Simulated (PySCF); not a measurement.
**Worked example: oscillator strength and radiative lifetime**

B(H)2(F)(NH3) (BFH₅N), SMILES BF.N (of its parts, which are bonded in the computed structure), neutral, multiplicity 1.

The structure is a stationary point at B3LYP-D3(BJ)/def2-TZVP.

TDA-LC-ωPBE/def2-SVPD (PySCF) puts the first singlet state with f over 0.02 at 8.75 eV (vertical), with the transition dipole (0.232, -0.554, 0.000) in atomic units.

### Question
Find the oscillator strength, the wavelength and the radiative lifetime that this transition would have in vacuum if emission retraced absorption.

### Answer

|μ|² = 0.3607 au, so |μ| = 1.53 D. ΔE = 8.75/27.211 = 0.3216 hartree. f = (2/3) ΔE |μ|² = 0.077 (the program prints 0.078).
λ = 1239.84/8.75 = 142 nm; ν = 70573 cm⁻¹.
Einstein's coefficient A = 0.6670 ν² f s⁻¹ (ν in cm⁻¹) = 2.6e8 s⁻¹, so τ = 1/A = 3.9 ns. This state is S3; the lower singlets have f = 0.015, 0.016. The figure is the radiative limit of this one transition; relaxation, internal conversion, crossing to triplets and a medium change what is measured.
